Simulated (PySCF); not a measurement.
## TDDFT excited states: C6H13N

Compound: 2-isopropyliminopropane, C₆H₁₃N.
SMILES: `CC(C)=NC(C)C`

Computed, not measured: TDDFT CAM-B3LYP/def2-SVPD, vertical, gas phase, core orbitals frozen in the response (PySCF 2.14.0, density-fitted response routines). Isolated species at its GFN2-xTB geometry (one conformer only). Torsions of this conformer, `[CH3:1][C:2]([CH3:3])=[N:4][CH:5]([CH3:6])[CH3:7]`: C2–N4–C5–C6 -99°.

```json
{"state": "S1", "E (eV)": "5.16", "λ (nm)": "240.3", "f": "0.0024", "|μ| (D)": "0.35", "main configurations (H = HOMO, L = LUMO)": "H→L+1 (85%)"}
{"state": "S2", "E (eV)": "6.68", "λ (nm)": "185.7", "f": "0.017", "|μ| (D)": "0.81", "main configurations (H = HOMO, L = LUMO)": "H→L (87%)"}
{"state": "S3", "E (eV)": "7.55", "λ (nm)": "164.2", "f": "0.068", "|μ| (D)": "1.54", "main configurations (H = HOMO, L = LUMO)": "H→L+3 (41%), H→L+2 (24%), H-1→L+1 (19%)"}
{"state": "S4", "E (eV)": "7.58", "λ (nm)": "163.6", "f": "0.290", "|μ| (D)": "3.18", "main configurations (H = HOMO, L = LUMO)": "H→L+2 (33%), H-1→L+1 (31%), H-1→L (25%)"}
{"state": "S5", "E (eV)": "7.65", "λ (nm)": "162.1", "f": "0.058", "|μ| (D)": "1.41", "main configurations (H = HOMO, L = LUMO)": "H-1→L (59%), H-1→L+1 (27%)"}
{"state": "S6", "E (eV)": "7.78", "λ (nm)": "159.3", "f": "0.017", "|μ| (D)": "0.75", "main configurations (H = HOMO, L = LUMO)": "H→L+3 (34%), H→L+2 (31%), H→L+4 (18%)"}
{"state": "S7", "E (eV)": "7.86", "λ (nm)": "157.6", "f": "0.035", "|μ| (D)": "1.08", "main configurations (H = HOMO, L = LUMO)": "H→L+4 (62%), H→L+3 (9%), H-1→L+1 (9%)"}
{"state": "S8", "E (eV)": "8.40", "λ (nm)": "147.7", "f": "0.0066", "|μ| (D)": "0.46", "main configurations (H = HOMO, L = LUMO)": "H→L+6 (42%), H→L+5 (38%)"}
```

Triplets, Tamm–Dancoff:

| state | E (eV) | λ (nm) | main configurations (H = HOMO, L = LUMO) |
| --- | --- | --- | --- |
| T1 | 4.45 | 278.8 | H→L+1 (81%), H→L+4 (9%) |
| T2 | 4.97 | 249.3 | H-1→L+1 (76%), H-1→L+4 (8%) |
| T3 | 6.56 | 189.1 | H→L (86%) |

The lowest singlet lies at 5.16 eV (240 nm, ultraviolet) and is very weak; its leading configuration is HOMO→LUMO+1 (85%). The strongest level in the table is S4 at 7.58 eV (164 nm, f = 0.290). Löwdin shares by element: HOMO nitrogen 56%, carbon 27% or more (atoms not listed hold the other 16%); LUMO carbon 37% or more, hydrogen 9% or more (atoms not listed hold the other 54%). Orbital energies (eV): HOMO-3 -11.17, HOMO-2 -10.82, HOMO-1 -9.17, HOMO -8.13, LUMO 1.23, LUMO+1 1.43, LUMO+2 1.95. Of the 8 states listed, 6 reach f = 0.01 and none stays under 0.0005. The oscillator strengths of these states sum to 0.493; summed over the whole spectrum of an exact calculation they would give the number of electrons, 56 (Thomas–Reiche–Kuhn). Singlets were solved by full linear response, triplets in the Tamm–Dancoff approximation.

Timing: the TDDFT CAM-B3LYP/def2-SVPD run behind this (20 atoms in its input) took 1.7 min of wall time on one thread (processor not recorded).
